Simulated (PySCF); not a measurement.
# 19F chemical shifts

[PySCF 2.14: geometry: GFN2-xTB; PBE0/pcSseg-1 with gauge-including orbitals; equivalent nuclei averaged; gas phase; no relativistic terms; one conformer]

Shieldings were converted by a linear fit to measured shifts: 19F: δ = 146.13 − 0.903σ +14.6 on sp3 carbon (rms 6.0 ppm, 223 shifts, 7.0 ppm with the 5 outliers that the fit left out vs CFCl3, solution or neat liquid). A few per cent of atoms miss by over 2 rms, more outside the fitted compound classes.

Question: Give the 19F shifts of `FC[C@@]12C[C@@H](F)CC[C@@H]1C2`, `CO[C@@H]1C[C@]1(C)OC(F)(F)F`.

Answer: 
| compound | environment | δ (ppm) |
| --- | --- | --- |
| [F:1][CH2:2][C@@:3]12[CH2:4][C@@H:5]([F:6])[CH2:7][CH2:8][C@@H:9]1[CH2:10]2 | F6: fluorine on an sp3 carbon | -183.3 |
| [F:1][CH2:2][C@@:3]12[CH2:4][C@@H:5]([F:6])[CH2:7][CH2:8][C@@H:9]1[CH2:10]2 | F1: fluorine on an sp3 carbon | -214.3 |
| CO[C@@H]1C[C@]1(C)OC(F)(F)F | fluorine of an OCF3 group (×3) | -56.2 |

Question: Match the shifts 0.8, -40.1, -63.0, -84.3, -115.4, -225.1 ppm to `COC/P=C(\F)C(C)C`, `F/C([SiH3])=P\c1ccsc1`, `C=C1[SiH2]C[Si@H]1C(F)(F)F`, `CCOCCCF`, `CC1=C(F)[P@@]1(C)=O`, `C=C(C#N)C(F)F`.

Answer: 0.8: F/C([SiH3])=P\c1ccsc1 (fluorine bonded to C); -40.1: COC/P=C(\F)C(C)C (fluorine bonded to C); -63.0: C=C1[SiH2]C[Si@H]1C(F)(F)F (fluorine of a CF3 group); -84.3: CC1=C(F)[P@@]1(C)=O (vinylic fluorine); -115.4: C=C(C#N)C(F)F (fluorine of a CF2 group); -225.1: CCOCCCF (fluorine on an sp3 carbon).

Timing: 8 timed runs behind this (PBE0/pcSseg-1 NMR shielding; inputs of 10 to 22 atoms) needed 19 s to 3.6 min of wall time each (median 66 s), on one thread of Arm Neoverse V1 or Intel Xeon at 2.5 GHz (where recorded). Some hosts were shared with other jobs.
